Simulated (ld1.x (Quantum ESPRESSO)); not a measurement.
## Logarithmic derivatives: Ac, TM

* Element: Ac
* Generator: ld1.x (Quantum ESPRESSO) 7.5
* Type: norm-conserving Troullier–Martins (Kleinman–Bylander form)
* Functional: PBE
* Relativity: fully relativistic
* Frozen core: [Xe] 4f14 5d10
* Valence charge: 11
* Reference configuration: 5f0 6s2 6p6 6d1 7s1 7p0 (charge +1)
* Partial waves: 6s (bound): rc 2.88 bohr; 6d (bound): rc 3.46 bohr; 5f (bound, empty): rc 1.92 bohr; 6p (bound): rc 1.98 bohr
* Local potential: the p channel
* Core correction: none

Open shells are filled in proportion to 2j + 1 (rel_dist='average').

Occupied shells without a wave of their own: 7s. They enter only through the test configuration that unscreens the potential.

The phase is arctan(r·u′/u) with u = r·R(r), unwrapped; energies in Ry, scanned from -5 to 5 Ry. A pole is an energy at which the radial function vanishes at the test radius. The pseudo phase is shifted by a multiple of π to meet the all-electron one at the reference energy, and phase errors are pseudo minus all-electron; the curves can meet again beyond the range given. Levels narrower than the energy grid can be missing from the lists of poles.

| channel | radius (bohr) | reference energy (Ry) | poles, all-electron | poles, pseudo | unbroken range about the reference energy with phases within 0.05 rad | phase error 1 Ry above the reference energy (rad) |
| --- | --- | --- | --- | --- | --- | --- |
| s | 3.73 | -3.39 | -3.37, 0.69 | -3.37, 0.26, 3.60 | below -1.2 | -0.001 |
| p1/2 | 3.73 | -2.27 | -2.22, 1.46 | -1.83, 1.72 | not even at the reference energy | -3.079 |
| p3/2 | 3.73 | -1.77 | -1.67, 1.99 | -1.83, 1.72 | not even at the reference energy | -0.048 |
| d3/2 | 3.73 | -0.57 | -0.10, 3.62 | -0.10, 3.31 | below 1.0 | -0.006 |
| d5/2 | 3.73 | -0.53 | -0.01, 3.77 | -0.02, 3.37 | below 1.1 | -0.007 |
| f5/2 | 3.73 | -0.42 | -0.33, 2.18 | -0.33, 2.29 | below 0.6 | +0.038 |
| f7/2 | 3.73 | -0.39 | -0.29, 2.22 | -0.29, 2.33 | below 0.6 | +0.038 |

A Bessel basis up to 400 Ry misses an occupied level by 0.74 Ry, so cutoffs and ghosts were not judged. The potential misses its own reference levels by up to 4.8 eV, so it is not fit for use.

Phases in the f5/2 channel:

| E (Ry) | all-electron | pseudo |
| --- | --- | --- |
| -5.00 | 1.450 | 1.450 |
| -4.48 | 1.443 | 1.443 |
| -3.96 | 1.434 | 1.434 |
| -3.44 | 1.424 | 1.424 |
| -2.92 | 1.411 | 1.411 |
| -2.40 | 1.394 | 1.394 |
| -1.88 | 1.369 | 1.369 |
| -1.36 | 1.328 | 1.328 |
| -0.84 | 1.227 | 1.227 |
| -0.32 | -1.597 | -1.596 |
| 0.20 | -1.991 | -1.985 |
| 0.72 | -3.033 | -2.956 |
| 1.24 | -4.393 | -4.363 |
| 1.76 | -4.628 | -4.611 |
| 2.28 | -4.728 | -4.711 |
| 2.80 | -4.809 | -4.783 |
| 3.32 | -4.927 | -4.867 |
| 3.84 | -5.351 | -5.041 |
| 4.36 | -7.306 | -6.079 |
| 4.88 | -7.669 | -7.489 |

The calculation behind this took 3.5 s on one thread (processor not recorded).
